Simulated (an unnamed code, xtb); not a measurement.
Bond length: GFN2-xTB against PBE0 for 8 species with C–C bonds (Å; each level at its own relaxed geometries; xtb for GFN2-xTB; the unnamed code for the rest; where no basis is named, def2-TZVP; DFT functionals carry a dispersion term only where D3 is named).

| species | quantity | GFN2-xTB | PBE | PBE0 | GFN2-xTB − PBE0 |
|---|---|---|---|---|---|
| C2H4OSi2, bonds 1 C–C, 2 C–H, 2 C–Si, 2 H–Si, 2 O–Si (Cs), singlet | mean C–C bond | 1.335 | 1.355 | 1.345 | -0.010 |
| C2H6Si (SMILES C=C[SiH3]), singlet | mean C–C bond | 1.324 | 1.340 | 1.330 | -0.007 |
| C2H9ClSi2 (SMILES C[C@@H]([SiH3])[SiH2]Cl), singlet | mean C–C bond | 1.532 | 1.544 | 1.536 | -0.004 |
| C2H10Si2 (SMILES CC[SiH2][SiH3]), singlet | mean C–C bond | 1.524 | 1.535 | 1.526 | -0.002 |
| GeH3(tBu) (SMILES C[C](C)(C)[GeH3]), singlet | mean C–C bond | 1.525 | 1.535 | 1.525 | -0.001 |
| C3H10Ge (SMILES C[CH](C)[GeH3]), singlet | mean C–C bond | 1.524 | 1.532 | 1.523 | +0.001 |
| C2H2F2Si (SMILES FC1=C[Si@@H]1F), singlet | mean C–C bond | 1.343 | 1.347 | 1.337 | +0.005 |
| C3H9Ga (SMILES C[CH](C)[GaH2]), singlet | mean C–C bond | 1.531 | 1.534 | 1.525 | +0.006 |

Over these rows GFN2-xTB lies above PBE0 in 3 and below it in 5. Mean signed difference -0.001 Å (median -0.001), mean absolute 0.004 Å. Range: -0.010 (C2H4OSi2, bonds 1 C–C, 2 C–H, 2 C–Si, 2 H–Si, 2 O–Si (Cs), singlet) to +0.006 (C3H9Ga (SMILES C[CH](C)[GaH2]), singlet); nearest: C3H10Ge (SMILES C[CH](C)[GeH3]), singlet; GeH3(tBu) (SMILES C[C](C)(C)[GeH3]), singlet.

PBE0 is itself an approximate functional, so these are differences between two approximations. How the rows were picked: each rests on the lowest structure that PBE0 found for a species, here main-group singlets alone whose bonds of this kind lie within 0.06 Å of each other, and only if it has the bonds drawn (isomer and cluster sets apart). 31 such values of this class stand on points that pass the checks (modes over 15 cm⁻¹, clear bonding, no singlet with degenerate open orbitals and, where defined, T1 under 0.022 for singlets or 0.03 for open shells and <S²> within 0.1 of the pure value); species with a large T1 in CCSD(T) are not taken. For 25 of them GFN2-xTB reaches like points (same bonds, angles within 12°, torsions within 30°, angle sums at three-coordinate atoms within 8°) that pass too; the other 6 are left out, so the spread may be understated. These 8, one a species, are a random draw from those not tabulated elsewhere. Differences are taken before rounding.

C3H10Ge (SMILES C[CH](C)[GeH3]), singlet, GeH3(tBu) (SMILES C[C](C)(C)[GeH3]), singlet, C3H9Ga (SMILES C[CH](C)[GaH2]), singlet: The multiplicity was held at 1; other spin states were not compared, and one may lie lower.
